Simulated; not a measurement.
Reactions of C2H8O2Si (`C[Si](C)(O)O`).

Gas-phase electronic energies from the program, PBE0-D4/def2-TZVP geometries. CBS: MP2 limit from def2 TZ/QZ plus the TZ coupled-cluster correction, frozen cores. This one scheme is used for every species, atoms too. DFT in def2-TZVPP. Open shells (•) are unrestricted, without spin–orbit coupling. Spin–orbit coupling would lower the free atoms: a little for C, O, Si. def2 core potentials past Kr. For Se, Sn outer-core shells are correlated without core-valence functions, so the limit isn't a true one: a few kJ/mol of doubt a bond, and 10 to 20 or more in all where bonds break to atoms. Scalar relativity is left out up to krypton. One conformer a species, not always the lowest.

```csv
reaction,CCSD(T)/CBS(def2) (eV)
`C[Si](C)(O)O` + `BO` → `BO[Si](C)(O)O` + CH₄,-1.21
`C[Si](C)(O)O` + `[SeH][SnH3]` → `C[Se][SnH3]` + `C[SiH](O)O`,?
`C[Si](C)(O)O` → 2 C• + 8 H• + 2 O• + Si•,53.00
`C[Si](C)(O)O` → CH₃OH + `C[Si]O`,4.18
`C[Si](C)(O)O` + `CO[SiH](F)S` → `CO[SiH](F)SC` + `C[SiH](O)O`,?
`C[Si](C)(O)O` + H–F → `C[Si](O)(O)F` + CH₄,?
`C[Si](C)(O)O` + SiH₄ → `C[Si](C)(O)[SiH3]` + H₂O,1.24
`C[Si](C)(O)O` + `C[SiH](O)O` → `C[SiH](O)O[Si](C)(O)O` + CH₄,-1.47
`C[Si](C)(O)O` + CH₄ → `C[Si](C)(C)O` + H₂O,1.17
`C[Si](C)(O)O` → `CC` + `O[Si]O`,1.95
```

Q: Fill in the missing values. (An estimate is asked.)

A: The calculation gave: `C[Si](C)(O)O` + `[SeH][SnH3]` → `C[Se][SnH3]` + `C[SiH](O)O`: +0.56 eV; `C[Si](C)(O)O` + `CO[SiH](F)S` → `CO[SiH](F)SC` + `C[SiH](O)O`: +0.56 eV; `C[Si](C)(O)O` + H–F → `C[Si](O)(O)F` + CH₄: -1.75 eV.

Largest T1 diagnostic: 0.015, for `O[Si]O`.

Wall-clock times of runs on species here (2 to 18 atoms): PBE0-D4/def2-TZVPP single point (20 runs), 0.15 to 9 s each on 2 to 4 threads, plus one NVIDIA H100 GPU for 4 of the runs; PBE0-D4/def2-TZVP vibrational analysis (16 runs), 0.8 s to 3 min each on 2 to 4 threads, plus one NVIDIA H100 GPU for 2 of the runs. They ran on various AMD EPYC, Arm Neoverse and Intel Xeon processors (where recorded). Some hosts and some GPUs were shared, and the program was a development build.
